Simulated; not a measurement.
A search over several starts for the lowest SCF solution of the cluster NaC₄⁺ at the given spin, in a small basis.

```yaml
crystal:
  periodic: [false, false, false]
  atoms:
    - {symbol: Na, position_ang: [1.250984, -2.708118, 0.144123]}
    - {symbol: C, position_ang: [-0.834588, 1.804553, -0.092806]}
    - {symbol: C, position_ang: [0.374054, 0.981242, -0.048748]}
    - {symbol: C, position_ang: [0.199310, -0.429102, 0.018464]}
    - {symbol: C, position_ang: [-0.989761, 0.351425, -0.021033]}
basis:
  gaussian: {orbitals: def2-SVP}
total_charge: 1
magnetization: {spin_polarized: true, initial_magnetization: 0}
hamiltonian: {xc: pbe0, dispersion: d4}
output: {orbitals: {seedname: orbitals}}
```

```sh
$ dft run in.yaml --threads 4 --pin off --events-out ev --progress --plain --max-ram 3916MiB
```

Output, abridged:

```
Functional definition: PBE0
722 factors; integrals over basis functions are off by at most 1.1e-3 eV
mean field evaluation 1: about -8532.1700 eV, gradient 2.6e1 eV
mean field evaluation 2: about -8534.0071 eV, gradient 2.1e1 eV
mean field evaluation 4: about -8536.4685 eV, gradient 1.7e0 eV
mean field evaluation 8: about -8536.6782 eV, gradient 4.0e-2 eV
mean field evaluation 16: about -8536.6782 eV, gradient 5.4e-5 eV
mean field evaluation 32: about -8536.5790 eV, gradient 1.7e0 eV
mean field -8536.72668327 eV, -313.7189192091 hartree, gradient 2.1e-5 eV, S^2 0.308853; 6 other end points of the search recorded, 0 dependent functions left out
reference -8536.72672488 eV, -313.7189207382 hartree; 17, 17 occupied and 54, 54 virtual orbitals, 722 factors
Total energy: -8536.80841793 eV, -313.7219229022 hartree
```

Hardware: 4 threads of AMD EPYC 9R45 on a shared host. Wall time 0.85 s.

Other converged states that the search met: 0.05 eV higher (⟨S²⟩ = 0.00).

The unrestricted singlet has broken spin symmetry (⟨S²⟩ up to 0.31). The structure comes from a short search, and lower isomers may exist.
